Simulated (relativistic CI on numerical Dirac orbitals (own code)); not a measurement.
**Energy levels of Rg LXVII**

Computed by Dirac-Coulomb-Breit CI, orbitals from a KLI potential per configuration, a model potential for QED, unscaled Slater integrals (own radial code, finite nucleus).

Configuration list (outside the closed core [Ar] 3d10): 4s2 4p6 4d9, 4s2 4p6 4d8 4f, 4s2 4p5 4d10, 4s2 4p5 4d9 4f, 4s 4p6 4d10, 4s 4p6 4d9 4f, 4s2 4p6 4d8 5s, 4s2 4p6 4d7 4f 5s, 4s2 4p6 4d8 5p, 4s2 4p5 4d9 5s, 4s2 4p6 4d8 5f, 4s2 4p6 4d7 5s 5p, 4p6 4d10 4f, 4s2 4p5 4d9 5d, 4s2 4p6 4d8 6p, 4p6 4d10 5p, 4p6 4d9 4f2, 4p6 4d8 4f3, 4p5 4d10 4f2, 4p5 4d9 4f3, 4p6 4d8 4f2 5s, 4s2 4p6 4d7 5s2, 4s2 4p6 4d6 4f 5s2, 4s2 4p5 4d7 4f 5s2, 4s 4p6 4d7 4f 5s2, 4p6 4d10 5s, 4p5 4d10 4f 5s. Double excitations out of closed p, d and f shells are left out; levels of such configurations are missing from the list, as are those of other unlisted configurations, and high levels can miss mixing partners. These lack a partner that the ground configuration has and come out too high: 4s2 4p6 4d8 5p, 4s2 4p5 4d9 5s, 4s2 4p6 4d8 5f, 4s2 4p5 4d9 5d, 4s2 4p6 4d8 6p.

The lowest level is 4s2 4p6 4d9 2D_5/2, with 100 % of that term; Hund's rules for 4s2 4p6 4d9 give 2D with J = 5/2, in agreement.

| No. | Configuration | Term | J | E (10³ cm⁻¹) | % | Lifetime (s) | jj configuration (%) |
| --- | --- | --- | --- | --- | --- | --- | --- |
| 1 | 4s2 4p6 4d9 | 2D | 5/2 | 0.0 | 100 |  | 4d5/2^5 (100) |
| 2 | 4s2 4p6 4d9 | 2D | 3/2 | 1167.9 | 100 | 3.94e-08 | 4d3/2^3 4d5/2^6 (100) |
| 3 | 4s2 4p6 4d8 4f | 2F° | 5/2 | 2986.8 | 29 | 3.98e-10 | 4d5/2^4 4f5/2 (100) |
| 4 | 4s2 4p6 4d8 4f | 4P° | 3/2 | 3010.9 | 35 | 3.82e-11 | 4d5/2^4 4f5/2 (99) |
| 5 | 4s2 4p6 4d8 4f | 4F° | 7/2 | 3021.4 | 37 | 1.15e-10 | 4d5/2^4 4f5/2 (97) |
| 6 | 4s2 4p6 4d8 4f | 2I° | 13/2 | 3042.6 | 46 |  | 4d5/2^4 4f5/2 (100) |
| 7 | 4s2 4p6 4d8 4f | 4G° | 9/2 | 3061.5 | 32 | 4.86e-04 | 4d5/2^4 4f5/2 (99) |
| 8 | 4s2 4p6 4d8 4f | 2F° | 5/2 | 3070.4 | 38 | 5.47e-10 | 4d5/2^4 4f5/2 (97) |
| 9 | 4s2 4p6 4d8 4f | 4H° | 11/2 | 3080.8 | 35 | 2.03e-03 | 4d5/2^4 4f5/2 (99) |
| 10 | 4s2 4p6 4d8 4f | 2G° | 7/2 | 3114.0 | 34 | 6.70e-07 | 4d5/2^4 4f5/2 (99) |
| 11 | 4s2 4p6 4d8 4f | 2D° | 3/2 | 3123.6 | 47 | 9.09e-10 | 4d5/2^4 4f5/2 (99) |
| 12 | 4s2 4p6 4d8 4f | 2H° | 9/2 | 3149.2 | 37 | 3.34e-04 | 4d5/2^4 4f5/2 (99) |
| 13 | 4s2 4p6 4d8 4f | 2P° | 1/2 | 3157.3 | 50 | 2.51e-07 | 4d5/2^4 4f5/2 (100) |
| 14 | 4s2 4p6 4d8 4f | 2F° | 5/2 | 3258.4 | 55 | 5.30e-09 | 4d5/2^4 4f5/2 (98) |
| 15 | 4s2 4p6 4d8 4f | 4I° | 15/2 | 3377.7 | 82 | 2.22e-06 | 4d5/2^4 4f7/2 (100) |
| 16 | 4s2 4p6 4d8 4f | 2P° | 1/2 | 3385.9 | 46 | 2.53e-09 | 4d5/2^4 4f7/2 (100) |
| 17 | 4s2 4p6 4d8 4f | 2G° | 9/2 | 3391.7 | 53 | 9.11e-07 | 4d5/2^4 4f7/2 (99) |
| 18 | 4s2 4p6 4d8 4f | 4H° | 13/2 | 3412.7 | 67 | 2.09e-06 | 4d5/2^4 4f7/2 (100) |
| 19 | 4s2 4p6 4d8 4f | 2F° | 7/2 | 3441.9 | 50 | 1.68e-09 | 4d5/2^4 4f7/2 (99) |
| 20 | 4s2 4p6 4d8 4f | 2H° | 11/2 | 3445.0 | 47 | 1.62e-06 | 4d5/2^4 4f7/2 (99) |
| 21 | 4s2 4p6 4d8 4f | 2P° | 3/2 | 3479.5 | 38 | 4.85e-12 | 4d5/2^4 4f7/2 (88) |
| 22 | 4s2 4p6 4d8 4f | 2G° | 9/2 | 3503.0 | 47 | 1.42e-06 | 4d5/2^4 4f7/2 (99) |
| 23 | 4s2 4p6 4d8 4f | 2D° | 5/2 | 3532.5 | 49 | 4.86e-10 | 4d5/2^4 4f7/2 (98) |
| 24 | 4s2 4p6 4d8 4f | 4G° | 11/2 | 3536.1 | 50 | 1.34e-06 | 4d5/2^4 4f7/2 (100) |
| 25 | 4s2 4p6 4d8 4f | 2D° | 3/2 | 3569.7 | 38 | 4.68e-12 | 4d5/2^4 4f7/2 (97) |
| 26 | 4s2 4p6 4d8 4f | 2F° | 7/2 | 3637.2 | 53 | 2.83e-10 | 4d5/2^4 4f7/2 (99) |
| 27 | 4s2 4p6 4d8 4f | 2F° | 5/2 | 3660.1 | 26 | 5.61e-13 | 4d5/2^4 4f7/2 (85) |
| 28 | 4s2 4p6 4d8 4f | 2F° | 7/2 | 3663.0 | 29 | 5.59e-13 | 4d5/2^4 4f7/2 (82) |
| 29 | 4s2 4p5 4d10 | 2P° | 3/2 | 3914.1 | 67 | 1.05e-12 | 4p3/2^3 (67) |
| 30 | 4s2 4p6 4d8 4f | 4F° | 3/2 | 4124.2 | 74 | 1.45e-10 | 4d3/2^3 4d5/2^5 4f5/2 (98) |
| 31 | 4s2 4p6 4d8 4f | 4D° | 1/2 | 4165.3 | 42 | 9.95e-11 | 4d3/2^3 4d5/2^5 4f5/2 (98) |
| 32 | 4s2 4p6 4d8 4f | 4G° | 5/2 | 4171.5 | 38 | 5.58e-11 | 4d3/2^3 4d5/2^5 4f5/2 (97) |
| 33 | 4s2 4p6 4d8 4f | 4I° | 11/2 | 4188.7 | 61 | 3.04e-08 | 4d3/2^3 4d5/2^5 4f5/2 (100) |
| 34 | 4s2 4p6 4d8 4f | 4H° | 9/2 | 4200.4 | 48 | 3.05e-08 | 4d3/2^3 4d5/2^5 4f5/2 (99) |
| 35 | 4s2 4p6 4d8 4f | 4D° | 3/2 | 4202.0 | 31 | 5.95e-11 | 4d3/2^3 4d5/2^5 4f5/2 (97) |
| 36 | 4s2 4p6 4d8 4f | 4H° | 7/2 | 4207.5 | 36 | 6.79e-11 | 4d3/2^3 4d5/2^5 4f5/2 (99) |
| 37 | 4s2 4p6 4d8 4f | 2K° | 13/2 | 4221.2 | 76 | 1.21e-07 | 4d3/2^3 4d5/2^5 4f5/2 (100) |
| 38 | 4s2 4p6 4d8 4f | 2G° | 9/2 | 4246.4 | 30 | 5.73e-08 | 4d3/2^3 4d5/2^5 4f5/2 (99) |
| 39 | 4s2 4p6 4d8 4f | 2F° | 5/2 | 4260.7 | 31 | 2.74e-09 | 4d3/2^3 4d5/2^5 4f5/2 (99) |
| 40 | 4s2 4p6 4d8 4f | 2F° | 7/2 | 4285.8 | 41 | 2.98e-11 | 4d3/2^3 4d5/2^5 4f5/2 (99) |
| 41 | 4s2 4p6 4d8 4f | 4D° | 1/2 | 4286.0 | 59 | 8.63e-09 | 4d3/2^3 4d5/2^5 4f5/2 (97) |
| 42 | 4s2 4p6 4d8 4f | 4D° | 3/2 | 4329.7 | 49 | 5.30e-11 | 4d3/2^3 4d5/2^5 4f5/2 (98) |
| 43 | 4s2 4p6 4d8 4f | 4G° | 5/2 | 4344.5 | 36 | 3.31e-11 | 4d3/2^3 4d5/2^5 4f5/2 (98) |
| 44 | 4s2 4p6 4d8 4f | 2I° | 11/2 | 4346.2 | 68 | 1.01e-07 | 4d3/2^3 4d5/2^5 4f5/2 (99) |
| 45 | 4s2 4p6 4d8 4f | 4G° | 7/2 | 4353.6 | 48 | 4.41e-11 | 4d3/2^3 4d5/2^5 4f5/2 (99) |

Energies count from the lowest computed level; ° marks odd parity; lifetimes are radiative, by E1, M1, E2, M2, E3 decay to levels of this space only; some are left blank where a channel outside the calculation adds to the decay or the decay crosses a small, uncertain gap. Filled j subshells are mostly left out of the jj labels.

The mean weight of the leading LS term, summed over parents, in these 45 levels is 49 %, and that of the leading jj configuration (from the same eigenvectors) 97 %, so jj coupling describes them better and the LS labels are nominal.

At this charge energies of transitions that change n are usually good to better than 1 %, and those within a shell (Δn = 0) to a few per cent.

LS names give the leading component of a level, which can be under half, so a name can repeat, a term be missing and a line seem to break the LS rules.

The run behind this took 11 s (wall time) on one thread of Intel Xeon Platinum 8223CL (Skylake/Cascade Lake). The host was shared with other jobs, which can slow a run.
